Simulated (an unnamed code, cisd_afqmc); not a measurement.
Species: BBrF, charge 0, doublet. BBrF (SMILES F[B]Br, doublet).
B3LYP-D3(BJ)/def2-TZVP minimum from the unnamed code:
```xyz
3

B     -0.8838     0.5363    -0.7152
F     -1.9875    -0.1459    -0.7869
Br     0.6373    -0.0391     0.3045
```
Charge 0, spin multiplicity 2.

Atomisation energy term by term, kcal/mol (programs: unnamed code, cisd_afqmc). UHF or UKS for unpaired electrons; spin-orbit terms are left out. Correlated methods leave the cores frozen (noble-gas shells, and filled d and f shells in the p block). No relativity. AFQMC is phaseless with a CISD trial state; ± is one standard error, without the phaseless bias. Outlying blocks are dropped, and bars are widened where a walk drifts. Over all cases where full CI ran beside it in this data, AFQMC minus full CI had a median of +0.1 mEh and passed +0.4 mEh in a tenth of the cases. CBS(X,Y): correlation extrapolated as X^-3, Hartree-Fock from the larger set (Q,5: extrapolated as (X+1)exp(-9√X)). A bracket is a step between two methods taken in the basis named. Where a partner has so few electrons that a lower coupled-cluster level is exact, that level stands in. Spin-orbit terms, left out, reach several kcal/mol for Br and I, and more for heavier atoms.

| term | basis | kcal/mol |
|---|---|---|
| Hartree-Fock | CBS(cc-pVQZ,cc-pV5Z) | 177.71 |
| CCSD correlation | CBS(cc-pVQZ,cc-pV5Z) | 48.60 |
| (T) | CBS(cc-pVQZ,cc-pV5Z) | 6.39 |
| CCSDT(Q) - CCSD(T) | cc-pVDZ | 0.45 |
| minus zero-point energy | B3LYP-D3(BJ)/def2-TZVP, harmonic | -3.29 |
| sum: D0 |  | 229.9 |

The step beyond CCSD(T) by other levels: AFQMC/CISD in cc-pVDZ 0.84 ± 0.26 kcal/mol.
